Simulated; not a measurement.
Values are calculated unless marked as measured or tabulated.
All-electron atom: Ni V in [Ar] 3d6. Level of theory: Dirac Kohn-Sham, PBE, spin-unpolarised, spherical densities, finite nucleus; open shells fill j = l - 1/2 first; Fermi nuclear charge, rms radius 3.7757 fm (a radial shooting solver on a logarithmic mesh with Libxc functionals).

Unscreened Slater integrals over Kohn-Sham orbitals (hartree). Large and small components are both included. Empty in this configuration: 4s1/2.

F0(3d5/2,3d5/2): 1.0910
F2(3d5/2,3d5/2): 0.51613
F4(3d5/2,3d5/2): 0.32340
F0(3d5/2,3d3/2): 1.0932
F2(3d5/2,3d3/2): 0.51706
G2(3d5/2,3d3/2): 0.51652
G4(3d5/2,3d3/2): 0.32364
F0(3d5/2,3p3/2): 1.1332
F2(3d5/2,3p3/2): 0.54328
G1(3d5/2,3p3/2): 0.66732
G3(3d5/2,3p3/2): 0.40921
F0(3d5/2,3p1/2): 1.1396
G3(3d5/2,3p1/2): 0.41171
F0(3d5/2,4s1/2): 0.57217
G2(3d5/2,4s1/2): 0.065366
F0(3d3/2,3d3/2): 1.0954
F2(3d3/2,3d3/2): 0.51801
F0(3d3/2,3p3/2): 1.1355
F2(3d3/2,3p3/2): 0.54418
G1(3d3/2,3p3/2): 0.66790
G3(3d3/2,3p3/2): 0.40961
F0(3d3/2,3p1/2): 1.1420
G1(3d3/2,3p1/2): 0.67351
F0(3d3/2,4s1/2): 0.57248
G2(3d3/2,4s1/2): 0.064902
F0(3p3/2,3p3/2): 1.1876
F2(3p3/2,3p3/2): 0.59591
F0(3p3/2,3p1/2): 1.1946
G2(3p3/2,3p1/2): 0.59873
F0(3p3/2,4s1/2): 0.57965
G1(3p3/2,4s1/2): 0.045668
F0(3p1/2,3p1/2): 1.2017
F0(3p1/2,4s1/2): 0.58048
G1(3p1/2,4s1/2): 0.045294
F0(4s1/2,4s1/2): 0.45888

The calculation behind this took 0.12 s of wall time on one thread (processor not recorded).
